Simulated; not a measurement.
Cost and result up the ladder for Mg(vinyl)2 (C4H6Mg) (11 atoms). Charge 0, multiplicity 1. Geometry: PBE0-D4/def2-SVP.

```xyz
11

Mg   -0.044   -0.090   -0.008
C    -1.616    0.824   -1.025
C    -2.634    1.423   -0.382
H    -1.691    0.857   -2.124
H    -2.701    1.473    0.715
H    -3.473    1.907   -0.904
C     1.534   -0.995    1.005
C     2.698   -1.287    0.399
H     1.494   -1.278    2.070
H     2.892   -1.066   -0.661
H     3.542   -1.768    0.916
```

The program on 4 threads of AMD EPYC 7R43 on a shared host. Times are rough, and most runs start from the orbitals of an earlier one. ωB97X-V/def2-TZVP serves as the yardstick here, not as an exact answer. Differences are given only for rows in sets of like size (and for xTB, whose basis is part of the method), since another set adds its own error. Binding counts from free atoms at the same level (Mg singlet, C triplet, H doublet; other spins of the atoms weren't run), without zero-point energy or a counterpoise term.

B3LYP takes the VWN-RPA correlation. Correlated methods freeze 5 core orbitals; core or outer-core shells of Mg are correlated, in sets that lack core-valence functions.

Correlated methods converge slowly with the basis.

```
                          level  functions  binding energy per atom (eV)  difference from ωB97X-V/def2-TZVP (eV)
                PBE-D4/def2-SVP        104                          4.06                                       –
                       HF/6-31G         61                          2.78                                       –
          LDA (SPW92)/def2-TZVP        192                          4.46                                    0.53
              CCSD(T)/def2-TZVP        192                          3.80                                   -0.13
           r2SCAN0-D4/def2-TZVP        192                          3.89                                   -0.04
           r2SCANh-D4/def2-TZVP        192                          3.93                                    0.00
                   HF/def2-TZVP        192                          2.91                                   -1.02
PBE0-D4/def2-TZVP (with forces)        192                          3.96                                    0.03
              ωB97X-V/def2-TZVP        192                          3.93                                    0.00
               PBE-D4/def2-TZVP        192                          4.03                                    0.10
               B97M-V/def2-TZVP        192                          3.93                                    0.01
                 B3LYP-D4/6-31G         61                          3.86                                       –
            r2SCAN-D4/def2-TZVP        192                          3.95                                    0.02
               PBE0-D4/def2-SVP        104                          4.00                                       –
```

Task: Estimate how long each takes.

Result: HF/6-31G 0.45 s; B3LYP-D4/6-31G 1.1 s; PBE-D4/def2-SVP 1.2 s; LDA (SPW92)/def2-TZVP 1.3 s; PBE0-D4/def2-SVP 1.3 s; HF/def2-TZVP 1.5 s; PBE-D4/def2-TZVP 1.8 s; PBE0-D4/def2-TZVP (with forces) 3.5 s; r2SCAN-D4/def2-TZVP 3.7 s; r2SCANh-D4/def2-TZVP 4.4 s; r2SCAN0-D4/def2-TZVP 4.5 s; B97M-V/def2-TZVP 6.5 s; ωB97X-V/def2-TZVP 8 s; CCSD(T)/def2-TZVP 77 s. On shared hardware such times vary by a factor of up to 3.
